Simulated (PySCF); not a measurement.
## From orbital energies to the Hartree-Fock energy

System: CHO$_{3}$ (SMILES O=C([O-])O), charge -1, singlet, geometry from GFN2-xTB. Level: HF/cc-pVDZ (PySCF). Sums are taken with unrounded values, so a last digit can differ.

Occupied orbital energies (Eh, each doubly occupied): -20.35103, -20.27000, -20.26772, -11.15876, -1.20732, -1.09427, -1.07042, -0.54480, -0.44465, -0.41597, -0.38949, -0.35680, -0.26042, -0.21474, -0.18621, -0.18152. One-electron energy -596.41226 Eh, nuclear repulsion 113.51958 Eh.

Task: Work out the total energy, and say why twice the sum of orbital energies isn't the electronic energy.

Result: Twice the sum of the occupied levels is -156.82825 Eh. It holds the one-electron energy once and the electron-electron energy twice, since each pair is counted from both sides: 2Σε = E1 + 2 E2. So E2 = (-156.82825 - (-596.41226))/2 = 219.79200 Eh, and E = E1 + E2 + E_nuc = -263.10068 Eh. PySCF's converged energy is -263.10068 Eh.
